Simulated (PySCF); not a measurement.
Series CXY, Y = silyl, computed as singlets and as triplets. Isolated molecules, 0 K electronic values unless said otherwise. One relaxed conformer stands for each flexible species; it need not be the lowest. Strings in code marks are SMILES.

These are PySCF 2.14.0 with PBE0-D3(BJ)/def2-TZVP values and carry that method's errors. 

```json
[
 {"species": "X = cyano, multiplicity 3 (`N#C[C][SiH3]` (lower triplet))", "dipole moment (D)": "3.40", "highest occupied spin orbital (eV)": "-7.88"},
 {"species": "X = ethynyl, multiplicity 3 (`C#C[C][SiH3]` (lower triplet))", "dipole moment (D)": "0.65", "highest occupied spin orbital (eV)": "[?]"},
 {"species": "X = mercapto, multiplicity 1 (`[SiH3][C]S` (lower singlet; Si–C–S–H torsion 180°))", "dipole moment (D)": "–", "highest occupied spin orbital (eV)": "–"},
 {"species": "X = mercapto, multiplicity 3 (`[SiH3][C]S` (excited triplet; Si–C–S–H torsion 103°))", "dipole moment (D)": "–", "highest occupied spin orbital (eV)": "-5.92"},
 {"species": "X = isocyano, multiplicity 3 (`[C-]#[N+][C][SiH3]` (lower triplet))", "dipole moment (D)": "3.42", "highest occupied spin orbital (eV)": "-7.03"}
]
```

Problem. Fill in the missing entries.

Solution. 
- X = ethynyl, multiplicity 3 (`C#C[C][SiH3]` (lower triplet)), highest occupied spin orbital (eV): -6.63
